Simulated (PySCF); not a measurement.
Method used: delta-SCF UKS SCAN, pcX-2 on the ionised atom, pcseg-1 elsewhere, spin-free X2C in PySCF 2.14.0. Geometries: PBE0-D3(BJ)/def2-SVP; isolated species, one conformer each. Values against the vacuum level.

Problem. Rank by computed C 1s binding energy, lowest first.
A. C1 in `[CH2:1]=[CH:2][SiH2:3][NH2:4]`
B. C6 in `[CH3:1][C:2]([CH3:3])([C:4]#[N:5])[CH2:6][CH:7]([Cl:8])[Cl:9]`
C. C2 in `[CH3:1]/[CH:2]=[C:3](\[CH3:4])[CH2:5][O:6][CH3:7]`
D. Carbon in `C[NH][GeH2][SiH2][SiH3]`

Solution. C (289.97 eV), A (290.51 eV), D (291.42 eV), B (291.74 eV).

From the lowest up, the atoms are bonded to: C (double bond), C and H (289.97); C (double bond) and 2 H (290.51); N and 3 H (291.42); 2 C and 2 H (291.74).

Cost: 4 timed runs behind this (inputs of 11 to 19 atoms) took 26 s to 4.5 min of wall time each, on one thread of Arm Neoverse N1 (where recorded). Some hosts were shared with other jobs.
